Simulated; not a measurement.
`BC[SiH](N)F` + `N=CO` → `N[SiH](F)/N=C/O` + `BC`  (ligand exchange at the Si–C bond)

Computed with an electronic-structure code on PBE0-D4/def2-TZVP structures; ΔE is electronic, products minus reactants. CBS: MP2 limit from def2 TZ/QZ plus the TZ coupled-cluster correction, frozen cores. This one scheme is used for every species. Functionals use def2-TZVPP. B3LYP here is the variant with VWN-RPA as its local correlation; programs differ in this. One conformer a species, not always the lowest.

```csv
level,ΔE (kJ/mol),difference from CCSD(T)/CBS
PBE-D4,-41.2,5.1
r2SCAN-D4,-48.2,-1.9
PBE0-D4,-44.1,2.2
B3LYP-D4,-51.0,-4.7
ωB97X-V,-47.9,-1.6
ωB97M-V,-47.2,-0.9
B2PLYP,-51.8,-5.5
PBE,-41.9,4.4
r2SCAN,-48.3,-2.0
PBE0,-44.7,1.6
B3LYP,-52.2,-5.9
HF/def2-TZVPP,-62.7,-16.4
MP2/def2-TZVPP,-48.5,-2.2
SCS-MP2/def2-TZVPP,-49.9,-3.6
CCSD/def2-TZVPP,-47.3,-1.0
CCSD(T)/def2-TZVPP,-45.7,0.6
HF/def2-QZVPP,-63.0,-16.7
MP2/def2-QZVPP,-48.9,-2.6
SCS-MP2/def2-QZVPP,-50.4,-4.1
HF/CBS(def2),-63.1,-16.8
MP2/CBS(def2),-49.1,-2.8
CCSD/CBS(def2),-47.9,-1.6
CCSD(T)/CBS,-46.3,0
```

Largest T1 diagnostic among the species: 0.014.

In def2-TZVPP, CCSD(T) changes the Hartree–Fock value by +16.9 kJ/mol (the triples alone add +1.6 kJ/mol) and MP2 changes it by +14.2 kJ/mol.

CCSD(T)/CBS has its own doubt, a few kJ/mol and more with outer-core shells, so smaller differences from it don't rank the levels.

Wall-clock times of runs on species here (6 to 12 atoms): PBE0-D4/def2-TZVPP single point (4 runs), 0.85 to 3.5 s each on 2 to 4 threads; CCSD(T)/def2-QZVPP single point (2 runs), 6.5 s to 9.2 min each on 2 threads, plus one NVIDIA H100 GPU for one of the runs. They ran on various Arm Neoverse and Intel Xeon processors (where recorded). Some hosts and some GPUs were shared, so the times are rough. The program was a development build.
